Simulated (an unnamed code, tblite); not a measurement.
(ring)Co(CO)2: vertical IE (eV) at several levels, gas phase, relaxed structures; the unnamed code, xTB through tblite. Raw xTB energies of ions are shifted by several eV. Singlets are spin-restricted. Names give formal oxidation states. The structures are stationary points that may keep the symmetry of their start. Remarks come from the PBE and PBE0 runs and from stability tests at other levels; not every state was tested. HOMO above LUMO (over both spins in singlets and doublets, within one spin in higher multiplets; at PBE or PBE0), or a gap under 0.15 eV within one spin, warns that the state may not be the lowest or that an electron is smeared out.

```tsv
species	state	geometry	GFN1-xTB	PBE-D4/def2-TZVP	r2SCAN-D4/def2-TZVP	PBE0-D4/def2-TZVP	remarks
CoCp(CO)2 (C7H5CoO2)	singlet to doublet	PBE-D4/def2-SVP	14.22	7.79	7.75	7.65	–
Co(C5H4Br)(CO)2 (C7H4BrCoO2)	singlet to doublet	r2SCAN-D4/def2-SVP	14.24	7.85	7.83	7.73	restricted SCF unstable in HF
Co(C5H4SeMe)(CO)2 (C8H7CoO2Se)	singlet to doublet	PBE-D4/def2-SVP	13.61	7.51	7.57	7.59	restricted SCF unstable in HF, gap within one spin near zero at PBE or PBE0 (+1 doublet)
```

Over the 3 species that have every level, the mean is 14.02 at GFN1-xTB, 7.72 at PBE-D4/def2-TZVP, 7.72 at r2SCAN-D4/def2-TZVP, 7.66 at PBE0-D4/def2-TZVP.

The unnamed code was a development build.
